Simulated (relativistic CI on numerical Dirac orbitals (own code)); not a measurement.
# Energy levels of Ba XIV

These numbers are calculated, not measured: Dirac-Coulomb-Breit CI, orbitals from a KLI potential per configuration, a model potential for QED, unscaled Slater integrals (own radial code, finite nucleus).

CI space (outside the closed core [Ar] 3d10): 4s2 4p6 4d7, 4s2 4p5 4d8, 4s2 4p6 4d6 4f, 4s 4p6 4d8, 4s2 4p6 4d6 5s, 4s2 4p5 4d7 4f, 4s2 4p6 4d6 5p, 4s2 4p6 4d5 4f 5s, 4s 4p6 4d7 4f, 4s2 4p6 4d6 5d, 4s2 4p6 4d5 5s 5p, 4s2 4p6 4d6 6s, 4s2 4p5 4d7 5s, 4s2 4p6 4d6 5f, 4s2 4p6 4d6 6p, 4s2 4p6 4d6 5g, 4s2 4p6 4d6 7s, 4p6 4d8 4f, 4p6 4d9, 4p5 4d10, 4p5 4d9 4f, 4s2 4p6 4d5 5s2, 4s2 4p6 4d4 4f 5s2, 4s2 4p5 4d5 4f 5s2, 4s2 4p6 4d4 5s2 5p, 4p6 4d8 5s, 4p5 4d9 5s, 4p5 4d8 4f 5s. Double excitations out of closed p, d and f shells are left out; levels of such configurations are missing from the list, as are those of other unlisted configurations, and high levels can miss mixing partners.

The lowest level is 4s2 4p6 4d7 4F_9/2, with 85 % of that term; Hund's rules for 4s2 4p6 4d7 give 4F with J = 9/2, in agreement.

| No. | Configuration | Term | J | E (cm⁻¹) | % | Next component (%) | Lifetime (s) |
| --- | --- | --- | --- | --- | --- | --- | --- |
| 1 | 4s2 4p6 4d7 | 4F | 9/2 | 0 | 85 | 13 2G |  |
| 2 | 4s2 4p6 4d7 | 4F | 7/2 | 18329 | 95 | 3 2G | 5.28e-03 |
| 3 | 4s2 4p6 4d7 | 4F | 5/2 | 24057 | 76 | 17 2D | 1.23e-01 |
| 4 | 4s2 4p6 4d7 | 4F | 3/2 | 24509 | 36 | 29 2P | 5.04e+02 |
| 5 | 4s2 4p6 4d7 | 4F | 3/2 | 34755 | 42 | 35 4P | 1.62e-02 |
| 6 | 4s2 4p6 4d7 | 2G | 9/2 | 38977 | 59 | 28 2H | 3.60e-03 |
| 7 | 4s2 4p6 4d7 | 4P | 5/2 | 39289 | 85 | 10 4F | 1.23e-02 |
| 8 | 4s2 4p6 4d7 | 4P | 1/2 | 46431 | 66 | 33 2P | 7.05e-03 |
| 9 | 4s2 4p6 4d7 | 2H | 11/2 | 50996 | 99 | 1 4s2 4p5 4d7 4f 2H | 5.25e-02 |
| 10 | 4s2 4p6 4d7 | 2G | 7/2 | 53880 | 87 | 9 2F | 6.31e-03 |
| 11 | 4s2 4p6 4d7 | 4P | 3/2 | 61833 | 44 | 21 2P | 1.84e-03 |
| 12 | 4s2 4p6 4d7 | 2D | 5/2 | 64925 | 78 | 13 4F | 1.14e-03 |
| 13 | 4s2 4p6 4d7 | 2H | 9/2 | 71055 | 70 | 27 2G | 2.84e-03 |
| 14 | 4s2 4p6 4d7 | 2P | 1/2 | 71485 | 66 | 33 4P | 2.85e-03 |
| 15 | 4s2 4p6 4d7 | 2F | 5/2 | 77376 | 90 | 8 2D | 6.38e-03 |
| 16 | 4s2 4p6 4d7 | 2D | 3/2 | 88364 | 59 | 28 2P | 1.49e-03 |
| 17 | 4s2 4p6 4d7 | 2F | 7/2 | 88753 | 89 | 8 2G | 2.56e-03 |
| 18 | 4s2 4p6 4d7 | 2D | 3/2 | 128166 | 95 | 2 4F | 6.51e-04 |
| 19 | 4s2 4p6 4d7 | 2D | 5/2 | 134434 | 91 | 6 2F | 7.09e-04 |
| 20 | 4s2 4p5 4d8 | 4G° | 11/2 | 748605 | 92 | 6 4s2 4p6 4d6 4f 4G° | 1.15e-09 |
| 21 | 4s2 4p5 4d8 | 4F° | 9/2 | 755372 | 55 | 18 4s2 4p6 4d6 4f 4F° | 2.48e-10 |
| 22 | 4s2 4p5 4d8 | 2D° | 5/2 | 759086 | 55 | 16 2F° | 3.81e-10 |
| 23 | 4s2 4p5 4d8 | 2S° | 1/2 | 762820 | 40 | 22 2P° | 2.70e-10 |
| 24 | 4s2 4p5 4d8 | 4D° | 7/2 | 765274 | 37 | 25 4F° | 2.02e-10 |
| 25 | 4s2 4p5 4d8 | 2F° | 7/2 | 767670 | 63 | 14 4D° | 4.45e-10 |
| 26 | 4s2 4p5 4d8 | 4D° | 3/2 | 776994 | 25 | 16 2P° | 1.70e-10 |
| 27 | 4s2 4p5 4d8 | 4D° | 5/2 | 779428 | 39 | 26 4F° | 1.70e-10 |
| 28 | 4s2 4p5 4d8 | 4G° | 9/2 | 780512 | 49 | 35 2G° | 3.55e-10 |
| 29 | 4s2 4p5 4d8 | 4D° | 7/2 | 781369 | 42 | 27 4F° | 5.35e-10 |
| 30 | 4s2 4p5 4d8 | 4D° | 1/2 | 782892 | 30 | 19 2S° | 2.15e-10 |
| 31 | 4s2 4p5 4d8 | 2D° | 3/2 | 784768 | 46 | 19 4F° | 2.07e-10 |
| 32 | 4s2 4p5 4d8 | 2F° | 5/2 | 788990 | 24 | 17 4F° | 2.46e-10 |
| 33 | 4s2 4p5 4d8 | 4S° | 3/2 | 789556 | 31 | 21 4s2 4p6 4d6 4f 4S° | 1.44e-10 |
| 34 | 4s2 4p5 4d8 | 2G° | 7/2 | 799923 | 57 | 19 4s2 4p6 4d6 4f 2G° | 2.43e-10 |
| 35 | 4s2 4p5 4d8 | 4D° | 5/2 | 803628 | 41 | 33 4P° | 6.70e-10 |
| 36 | 4s2 4p5 4d8 | 2P° | 3/2 | 808752 | 26 | 17 2D° | 2.10e-10 |
| 37 | 4s2 4p5 4d8 | 2G° | 9/2 | 809147 | 30 | 20 4G° | 1.51e-10 |
| 38 | 4s2 4p5 4d8 | 4D° | 1/2 | 810718 | 35 | 30 2P° | 1.73e-10 |
| 39 | 4s2 4p6 4d6 4f | 6G° | 13/2 | 812520 | 89 | 9 4H° | 7.55e-05 |
| 40 | 4s2 4p6 4d6 4f | 6G° | 11/2 | 812927 | 75 | 8 6F° | 3.22e-09 |
| 41 | 4s2 4p5 4d8 | 4P° | 5/2 | 813253 | 24 | 16 2F° | 2.79e-10 |
| 42 | 4s2 4p5 4d8 | 4D° | 3/2 | 815704 | 20 | 17 4F° | 3.74e-10 |
| 43 | 4s2 4p6 4d6 4f | 6G° | 9/2 | 815852 | 70 | 12 6F° | 2.73e-09 |
| 44 | 4s2 4p6 4d6 4f | 6G° | 7/2 | 819367 | 69 | 14 6F° | 2.08e-09 |
| 45 | 4s2 4p5 4d8 | 2F° | 7/2 | 822283 | 35 | 22 4s2 4p6 4d6 4f 2F° | 1.72e-10 |
| 46 | 4s2 4p6 4d6 4f | 6G° | 5/2 | 822601 | 71 | 11 6F° | 2.60e-09 |
| 47 | 4s2 4p6 4d6 4f | 6G° | 3/2 | 824959 | 78 | 8 4F° | 1.96e-09 |
| 48 | 4s2 4p6 4d6 4f | 6D° | 5/2 | 828615 | 53 | 14 6F° | 2.51e-09 |
| 49 | 4s2 4p6 4d6 4f | 6D° | 7/2 | 828699 | 47 | 23 6F° | 1.48e-09 |
| 50 | 4s2 4p6 4d6 5s | 6D | 9/2 | 828903 | 87 | 11 4F | 2.47e-06 |
| 51 | 4s2 4p5 4d8 | 2H° | 11/2 | 829078 | 80 | 17 4s2 4p6 4d6 4f 2H° | 8.50e-10 |
| 52 | 4s2 4p6 4d6 4f | 6D° | 3/2 | 829841 | 69 | 11 6F° | 4.16e-09 |
| 53 | 4s2 4p6 4d6 4f | 6D° | 9/2 | 830608 | 40 | 37 6F° | 1.17e-09 |
| 54 | 4s2 4p6 4d6 4f | 6D° | 1/2 | 833336 | 84 | 8 4P° | 8.28e-09 |
| 55 | 4s2 4p6 4d6 4f | 6F° | 11/2 | 834729 | 84 | 7 4G° | 1.66e-08 |
| 56 | 4s2 4p6 4d6 4f | 6F° | 1/2 | 836699 | 75 | 20 4D° | 1.59e-09 |
| 57 | 4s2 4p5 4d8 | 4G° | 7/2 | 836726 | 33 | 15 4s2 4p6 4d6 4f 4G° | 1.93e-10 |
| 58 | 4s2 4p5 4d8 | 4P° | 3/2 | 838091 | 25 | 9 4s2 4p6 4d6 4f 6F° | 2.94e-10 |
| 59 | 4s2 4p6 4d6 4f | 4G° | 9/2 | 838824 | 20 | 18 6F° | 4.17e-09 |
| 60 | 4s2 4p6 4d6 5s | 6D | 7/2 | 839049 | 81 | 10 4D | 6.08e-07 |
| 61 | 4s2 4p6 4d6 4f | 6F° | 3/2 | 839124 | 64 | 10 4D° | 6.98e-10 |
| 62 | 4s2 4p6 4d6 4f | 6F° | 5/2 | 840347 | 60 | 16 6D° | 1.03e-09 |
| 63 | 4s2 4p6 4d6 4f | 6F° | 7/2 | 840410 | 41 | 26 6D° | 1.49e-09 |
| 64 | 4s2 4p5 4d8 | 2D° | 5/2 | 841032 | 30 | 21 4s2 4p6 4d6 4f 2D° | 1.89e-10 |
| 65 | 4s2 4p6 4d6 4f | 6D° | 9/2 | 841104 | 38 | 17 6F° | 3.39e-09 |
| 66 | 4s2 4p6 4d6 4f | 6H° | 15/2 | 841880 | 84 | 14 4I° | 4.57e-02 |
| 67 | 4s2 4p6 4d6 4f | 2F° | 7/2 | 841891 | 23 | 19 4F° | 4.09e-10 |
| 68 | 4s2 4p6 4d6 5s | 6D | 5/2 | 842725 | 78 | 15 4P | 1.40e-06 |
| 69 | 4s2 4p6 4d6 4f | 4G° | 11/2 | 843976 | 54 | 15 4H° | 7.14e-09 |
| 70 | 4s2 4p6 4d6 5s | 6D | 3/2 | 846870 | 79 | 12 4P | 1.07e-06 |

Energies count from the lowest computed level; ° marks odd parity; lifetimes are radiative, by E1, M1, E2, M2, E3 decay to levels of this space only.

The mean weight of the leading LS term, summed over parents, in these 70 levels is 58 %, and that of the leading jj configuration (from the same eigenvectors) 54 %.

At this charge energies of transitions that change n are usually good to better than 1 %, and those within a shell (Δn = 0) to a few per cent. Terms inside the open d or f shell come out 10 to 20 % too wide with unscaled integrals. Levels and lines within the n = 5 or 6 shells can be off by up to 10 % or somewhat more, and those that change n by about 2 %, since core polarisation is missing.

LS names give the leading component of a level, which can be under half, so a name can repeat, a term be missing and a line seem to break the LS rules.

The run behind this took 9.1 s on one thread of AMD EPYC 9R45 (Zen 5). The host was shared, so the time is rough.
